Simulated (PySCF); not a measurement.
**Distorted geometries of Pb(CCH)2**

Pb(CCH)2 (singlet). PySCF 2.14.0, RKS r2SCAN, Pb def2-SVP with ECP60, C def2-SVP, H def2-SVP; non-relativistic Hamiltonian with scalar-relativistic core potentials where named; density fitting; no spin-orbit coupling. Relaxed geometry:

```xyz
7

Pb    0.0000    0.0000   -0.9041
C     1.6433    0.0000    0.6330
C     2.6509    0.0000    1.3359
H     3.5153    0.0000    1.9780
C    -1.6433    0.0000    0.6330
C    -2.6509    0.0000    1.3359
H    -3.5153    0.0000    1.9780
```

Task: Order these distorted geometries by energy above the relaxed one, lowest first.
A.
```xyz
7

Pb    0.0130    0.0298   -0.9489
C     1.7198    0.0944    0.6024
C     2.6838    0.0189    1.4097
H     3.5335   -0.0554    1.8556
C    -1.6215   -0.0410    0.6185
C    -2.6566   -0.0414    1.3421
H    -3.6721   -0.0053    2.1104
```
B.
```xyz
7

Pb    0.0220   -0.0615   -0.9145
C     1.6032    0.0303    0.6070
C     2.6338    0.0119    1.3469
H     3.5458    0.0116    1.9455
C    -1.6415    0.0238    0.6200
C    -2.6607    0.0113    1.3842
H    -3.5025   -0.0274    2.0006
```
C.
```xyz
7

Pb    0.0444   -0.0214   -0.7928
C     1.6324    0.0391    0.5319
C     2.6263    0.0212    1.3717
H     3.5109    0.1284    1.9584
C    -1.5703   -0.0789    0.7115
C    -2.6706    0.0120    1.2436
H    -3.5732   -0.1005    1.9655
```

Result: B (0.22 eV), C (0.68 eV), A (1.02 eV).

Task: Which forces (eV/Å) act in the one that lies 1.02 eV up?

Result: 
```
Pb   0.25  0.02  0.52
C    1.58 -0.18  1.60
C   -7.42  0.59 -5.25
H    5.45 -0.44  3.27
C   -2.16 -0.01  1.50
C   -1.32  0.19  1.09
H    3.63 -0.16 -2.73
```
Forces carry noise of the integration grid, about 0.01 to 0.03 eV/Å.

No frequency check is given that shows the relaxed geometry to be a minimum.

Cost: 4 timed runs behind this (inputs of 7 atoms) needed 10 s to 2.9 min of wall time each, on 2 threads of AMD EPYC (Zen 3). The hosts were shared with other jobs.
